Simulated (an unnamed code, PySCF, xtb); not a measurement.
Reaction (SMILES): C[Si](F)(Cl)N[SiH3] + 5 [H][H] (H2) -> C (CH4) + Cl (HCl) + F (HF) + N (NH3) + 2 [SiH4] (SiH4)
Each molecule is optimised on its own at B3LYP-D3(BJ)/def2-TZVP (unnamed code), one conformer each, not searched for the lowest. Frequencies are from the unnamed code or PySCF.

Property: energy of full hydrogenation (enthalpy at 298 K, with B3LYP-D3(BJ) rigid-rotor harmonic-oscillator terms), in eV. Correlated levels leave the core frozen unless marked. No spin-orbit coupling. Non-relativistic. CBS(X,Y): correlation extrapolated as X^-3; Hartree-Fock from the larger set.

```
level                                        program  energy of full hydrogenation (eV)
------------------------------------  --------------  ---------------------------------
GFN1-xTB                                         xtb                               1.06
HF/cc-pV(D+d)Z                               unnamed                               1.97
PBE0/def2-TZVP                               unnamed                               2.98
BHLYP-D3(BJ)/def2-TZVPD              unnamed + dftd3                               3.19
r2SCAN0-D4/def2-TZVPD                unnamed + dftd4                               3.35
HSE06/def2-TZVPD                             unnamed                               2.86
CAM-B3LYP-D4/def2-TZVPD              unnamed + dftd4                               3.15
B2GP-PLYP-D4/def2-TZVPD              unnamed + dftd4                               3.35
SCS-MP2/cc-pV(T+d)Z                          unnamed                               3.30
CCSD(T)/CBS(cc-pV(T+d)Z,cc-pV(Q+d)Z)         unnamed                               3.36
```
